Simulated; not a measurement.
Isoelectronic series with 53 electrons, each ion in its NIST ground configuration. All-electron calculation, Dirac Kohn-Sham, BLYP, spin-unpolarised, spherical densities, point nucleus; open shells fill j = l - 1/2 first. Program: a radial shooting solver on a logarithmic mesh with Libxc functionals. Total energies (hartree) and orbital eigenvalues (eV) (* marks an orbital that is empty in some or all of the ions):

| ion | configuration | E (hartree) | 5p3/2* | 5p1/2* | 5s1/2* | 4d5/2 |
|---|---|---|---|---|---|---|
| I | [Kr] 4d10 5s2 5p5 | -7119.70719 | -6.5581 | -7.5636 | -17.1995 | -49.2090 |
| Pm8+ | [Kr] 4d10 4f3 5s2 5p2 | -10011.6649 | -120.1750 | -125.2496 | -145.4945 | -239.6675 |
| Tm16+ | [Kr] 4d10 4f7 | -13494.9385 | -304.0341 | -317.0645 | -348.1270 | -521.8790 |
| Ir24+ | [Kr] 4d10 4f7 | -17609.6808 | -573.5287 | -602.5023 | -646.4648 | -947.2926 |
| At32+ | [Kr] 4d10 4f7 | -22406.5138 | -918.6202 | -974.7932 | -1032.711 | -1486.397 |
| Np40+ | [Kr] 4d10 4f7 | -27962.8649 | -1339.325 | -1439.554 | -1512.806 | -2137.461 |
| Md48+ | [Kr] 4d10 4f7 | -34392.8063 | -1836.557 | -2006.072 | -2096.526 | -2900.062 |

Timing: 7 timed runs behind this took 0.15 to 0.18 s of wall time each (median 0.15 s), on one thread (processor not recorded).
